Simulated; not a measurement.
All-electron atom: Pt V in [Kr] 4d10 4f14 5s2 5p4 5d8 (not the ground configuration). All-electron calculation, scalar-relativistic Kohn-Sham, LDA (Slater exchange, Perdew-Wang correlation), spin-polarised, spherical densities, point nucleus; open shells are filled with parallel spins first (spin-orbit coupling, left out, can overturn this in heavy ions). Program: a radial shooting solver on a logarithmic mesh with Libxc functionals.

Local quantities along the radius. ELF = 1/(1 + alpha^2) is the electron localisation function; alpha = (tau - tau_W)/tau_unif compares the Pauli kinetic energy density with that of the uniform gas (summed over spins). tau is taken from the large components.

```
   r/bohr * ELF (the largest magnitude, 0.999, reaches the edge; | marks zero)
 0.001499 |                                                      *
 0.001717 |                                                      *
 0.001983 |                                                      *
  0.00229 |                                                      *
 0.002624 |                                                      *
  0.00303 |                                                      *
   0.0035 |                                                      *
 0.004009 |                                                      *
  0.00463 |                                                      *
 0.005348 |                                                      *
 0.006127 |                                                      *
 0.007075 |                                                     *
 0.008106 |                                                     *
 0.009362 |                                                    *
  0.01081 |                                                  *
  0.01239 |                                               *
  0.01431 |                                          *
  0.01652 |                                 *
  0.01893 |                         *
  0.02186 |                   *
  0.02525 |                 *
  0.02892 |                    *
   0.0334 |                         *
  0.03827 |                                *
   0.0442 |                                      *
  0.05104 |                                        *
  0.05848 |                                      *
  0.06753 |                                 *
  0.07799 |                        *
  0.08936 |                   *
   0.1032 |                   *
   0.1182 |                          *
   0.1365 |                                  *
   0.1577 |                                      *
   0.1807 |                                    *
   0.2086 |                           *
    0.241 |                *
   0.2761 |               *
   0.3188 |                         *
   0.3682 |                                   *
   0.4218 |                                      *
   0.4872 |                                    *
   0.5582 |                             *
   0.6446 |                    *
   0.7444 |                *
   0.8529 |                    *
    0.985 |                           *
    1.138 |                                *
    1.303 |                                *
    1.505 |                           *
    1.738 |                    *
    1.991 |            *
      2.3 |      *
    2.635 |  *
    3.043 |*
    3.514 *
    4.026 *
     4.65 *
```

On this mesh the ELF has minima near r = 0.025, 0.089, 0.28, 0.74 bohr, which separate the shells, and maxima near 0.051 (0.74), 0.16 (0.72), 0.42 (0.72), 1.1 (0.60).

Self-consistent cycle (total energy in hartree, residual of the potential): 1: -18356.12045, 2e+01; 2: -18387.63324, 1e+01; 3: -18395.34455, 1e+00; 4: -18395.27497, 1e+00; 5: -18395.40523, 1e-01; 6: -18395.40975, 5e-02; 7: -18395.40990, 3e-02; 8: -18395.41006, 3e-03; 9: -18395.41007, 2e-05; 10: -18395.41007, 2e-05; 11: -18395.41007, 2e-05; 12: -18395.41007, 6e-07; 13: -18395.41007, 1e-08.

The calculation behind this needed 0.37 s of wall time on one thread of Arm Neoverse N1. The host was shared with other jobs, which can slow a run.
